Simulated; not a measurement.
A set of 12 reactions (ligand exchange), with CCSD(T)/CBS values in kJ/mol:

| reaction | ΔE |
| --- | --- |
| `F[Si](Cl)(Cl)[GeH3]` + `N=C=O` → `O=C=N[Si](F)(Cl)Cl` + GeH₄ | -83.2 |
| `CO[SiH2]C` + `FCS` → `C[SiH2]SCF` + CH₃OH | 31.6 |
| `N[SiH2][NH][InH2]` + `[SiH3][SeH]` → `N[SiH2][Se][SiH3]` + `[NH2][InH2]` | 22.9 |
| `[SnH3][SnH3]` + `O[SiH3]` → `[SiH3][O][SnH3]` + `[SnH4]` | 36.4 |
| `[SiH3]CI` + `CC(=N)O` → `C/C(O)=N\[SiH3]` + `CI` | -45.2 |
| `C[SiH](O)O[SiH2]O` + `[OH][GeH2][OH]` → `C[SiH](O)[O][GeH2][OH]` + `O[SiH2]O` | -5.4 |
| `NB[SiH2]Cl` + `CO[SiH2]S` → `CO[SiH2]S[SiH2]Cl` + `BN` | -87.4 |
| `F[SiH2]I` + `CN[SiH2]Cl` → `CN([SiH2]F)[SiH2]Cl` + HI | 12.7 |
| `[CH3][SnH]([OH])[SH]` + NH₃ → `[CH3][SnH]([NH2])[OH]` + H₂S | 69.2 |
| `C/N=[CH]\[GeH3]` + HBr → `[GeH3][Br]` + `C=NC` | -101.0 |
| `N#C[O][GaH2]` + `BO` → `B[O][GaH2]` + `N#CO` | 43.9 |
| `C[O][Al]([F])[F]` + `O[SiH3]` → `C[O][Al]([F])[O][SiH3]` + H–F | 19.7 |

Computed with an electronic-structure code on PBE0-D4/def2-TZVP structures; ΔE is electronic, products minus reactants. CCSD(T)/CBS adds triple-zeta CCSD(T) − MP2 to the extrapolated MP2 energy (def2 sets, frozen cores). This one scheme is used for every species. Double bonds are as drawn, so ΔE can hold a change between cis and trans. DFT in def2-TZVPP. B3LYP here is the variant with VWN-RPA as its local correlation; programs differ in this. def2 core potentials past Kr. For Br, Ga, Ge, I, In, Se, Sn outer-core shells are correlated without core-valence functions, which leaves a few kJ/mol of doubt a bond. Scalar relativity is left out up to krypton. One conformer a species, not always the lowest. Close contacts that the SMILES don't draw, and that count in the energies: In···N 2.39 Å in `N[SiH2][NH][InH2]`.

(1) Give the mean, mean absolute and largest difference (level minus CCSD(T)/CBS, kJ/mol) for: PBE-D4, PBE0-D4, ωB97X-V, ωB97M-V, PBE, r2SCAN, PBE0, B3LYP, HF/def2-TZVPP, SCS-MP2/def2-TZVPP, CCSD(T)/def2-TZVPP, HF/CBS(def2), MP2/CBS(def2), CCSD/CBS(def2). (Estimate.)

The largest T1 diagnostic in the set is 0.018, for `N=C=O` (customary mark 0.02).

CCSD(T)/CBS is a level of theory with its own doubt, and the functionals carry their triple-zeta basis error, so these figures describe this set and don't rank the functionals.

## Answers

(1) The calculation gave: 
```csv
level,mean,mean absolute,largest
PBE-D4,1.9,7.4,-20.4
PBE0-D4,0.4,5.1,-14.0
ωB97X-V,-1.6,3.0,-9.3
ωB97M-V,-1.6,2.4,-5.0
PBE,3.6,8.6,-20.8
r2SCAN,0.3,3.6,-8.5
PBE0,2.0,6.7,-14.0
B3LYP,0.9,6.2,14.5
HF/def2-TZVPP,-4.4,10.8,-31.1
SCS-MP2/def2-TZVPP,-2.9,4.1,-10.9
CCSD(T)/def2-TZVPP,-1.6,3.1,-8.6
HF/CBS(def2),-4.5,11.5,-31.4
MP2/CBS(def2),-1.0,3.9,-12.3
CCSD/CBS(def2),0.0,1.5,-4.1
```

Wall-clock times of runs on species here (2 to 14 atoms): PBE-D4/def2-TZVPP single point (47 runs), 0.2 to 10 s each on 2 to 4 threads, plus one NVIDIA H100 GPU for 5 of the runs; B97M-V/def2-TZVPP single point (37 runs), 0.45 to 18 s each on 2 to 4 threads; CCSD(T)/def2-TZVPP single point (47 runs), 0.25 s to 13 min each on 2 to 4 threads, plus one NVIDIA H100 GPU for 6 of the runs; PBE0-D4/def2-TZVP vibrational analysis (37 runs), 1.2 s to 4.5 min each on 2 to 4 threads, plus one NVIDIA H100 GPU for one of the runs. They ran on various AMD EPYC, Arm Neoverse and Intel Xeon processors (where recorded). Some hosts and some GPUs were shared, and the program was a development build.
